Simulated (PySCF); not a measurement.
Finite-field polarisability of Al⁻ (aluminium, charge -1)

[Ne] 3s2 3p2, high-spin 3P determinant. Computed with PySCF 2.14 in aug-cc-pCVTZ-DK with one added diffuse shell each of s, p, d, f type (9s8p6d4f, 91 functions), with scalar relativity by spin-free X2C-1e. Frozen: [Ne]. Energy changes in a uniform field (μhartree):

```csv
axis,F (au),HF,MP2,CCSD,CCSD(T)
x,0.00088,-99.546,-100.415,-105.943,-110.662
x,0.00176,-402.139,-407.132,-429.997,-449.909
y,0.00055,-101.939,-100.200,-104.679,-108.944
y,0.0011,-428.511,-404.169,-430.855,-447.651
```

By symmetry the remaining axis equals y.

Q: Derive α along x at CCSD(T) from the two fields.

A: With ΔE = −αF²/2 − γF⁴/24, α = −(16 ΔE(F) − ΔE(2F))/(6F²) = 284.2 bohr³.

Q: And the mean polarisability at each level?

A: The components xx, yy, zz at CCSD(T) are 284.2, 713.7, 713.7, the third axis being equal by symmetry to one of the two computed. Means: HF 527.1, MP2 526.5, CCSD 547.7, CCSD(T) 570.6 bohr³.
